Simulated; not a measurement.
Si(GeH3)Me3 (C₃H₁₂GeSi). Total charge 0; singlet. Geometry PBE0-D4/def2-SVP; atoms count from 1.

```xyz
17

C    -0.516    1.102    1.514
C     1.724    0.688   -0.567
C     0.372   -1.753    0.750
Ge   -1.520   -0.036   -1.632
Si    0.107    0.002    0.116
H    -1.820    1.384   -2.164
H    -2.862   -0.636   -1.153
H    -1.047   -0.882   -2.836
H     0.220    1.136    2.335
H    -1.465    0.725    1.928
H    -0.684    2.133    1.168
H     2.495    0.718    0.222
H     1.595    1.713   -0.950
H     2.108    0.066   -1.390
H     0.731   -2.419   -0.050
H    -0.560   -2.179    1.151
H     1.122   -1.762    1.558
```

Q: Estimate the Mulliken populations from the PBE0/def2-TZVP orbitals of the program.

A: 
```
atom  charge (e)
  C1       -0.47
  C2       -0.47
  C3       -0.47
 Ge4       -0.03
 Si5        0.21
  H6        0.00
  H7        0.00
  H8        0.00
  H9        0.13
 H10        0.14
 H11        0.14
 H12        0.13
 H13        0.14
 H14        0.14
 H15        0.14
 H16        0.14
 H17        0.13
```
Mulliken values depend strongly on the basis.

Q: And the Mayer bond orders between heavy atoms (over 0.3)?

A: C1–Si5 0.98 (1.88 Å); C2–Si5 0.98 (1.88 Å); C3–Si5 0.98 (1.88 Å); Ge4–Si5 0.95 (2.39 Å).
